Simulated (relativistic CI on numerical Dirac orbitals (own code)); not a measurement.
**Radial parameters of Ds16+**

Computed by Dirac-Coulomb-Breit CI, orbitals from a KLI potential per configuration, model QED, unscaled Slater integrals (own radial code, finite nucleus).

Slater integrals F^k, G^k are unscaled and averaged over j, outside the closed core [Xe] 4f14 5d10; ζ comes from projecting the Hamiltonian with its Breit term on Σ l·s of the shell.

- 5f8.6s2.6p6: F^2(5f,5f) = 149530, F^4(5f,5f) = 100930, F^6(5f,5f) = 75552, ζ(5f) = 14182 cm⁻¹; <r>(5f) = 0.6826, <r^2>(5f) = 0.533 (bohr units).
- 5f9.6s2.6p5: F^2(5f,5f) = 148520, F^4(5f,5f) = 100180, F^6(5f,5f) = 74962, ζ(5f) = 13795, F^2(5f,6p) = 93544, G^2(5f,6p) = 43512, G^4(5f,6p) = 35912, ζ(6p) = 288470 cm⁻¹; <r>(5f) = 0.6872, <r^2>(5f) = 0.5405, <r>(6p) = 1.037, <r^2>(6p) = 1.197 (bohr units).
- 5f9.6s.6p6: F^2(5f,5f) = 148830, F^4(5f,5f) = 100410, F^6(5f,5f) = 75145, ζ(5f) = 14003, G^3(5f,6s) = 60220 cm⁻¹; <r>(5f) = 0.6858, <r^2>(5f) = 0.5382, <r>(6s) = 0.901, <r^2>(6s) = 0.9002 (bohr units).

Averages of the first 5 configurations, taken without configuration mixing, which lowers the lowest level and can move excited configurations by several eV; other configurations of the list can lie among them:

```json
{"Configuration": "5f8.6s2.6p6", "Parity": "even", "States": "3003", "Average energy above the lowest level (eV)": "72.3"}
{"Configuration": "5f9.6s2.6p5", "Parity": "even", "States": "12012", "Average energy above the lowest level (eV)": "38.6"}
{"Configuration": "5f9.6s.6p6", "Parity": "odd", "States": "4004", "Average energy above the lowest level (eV)": "120.5"}
{"Configuration": "5f7.6s2.6p6.7s", "Parity": "odd", "States": "6864", "Average energy above the lowest level (eV)": "228.4"}
{"Configuration": "5f9.6p6.7s", "Parity": "odd", "States": "4004", "Average energy above the lowest level (eV)": "322.0"}
```

Run time: the run behind this took 2.3 s of wall time on one thread (processor not recorded).
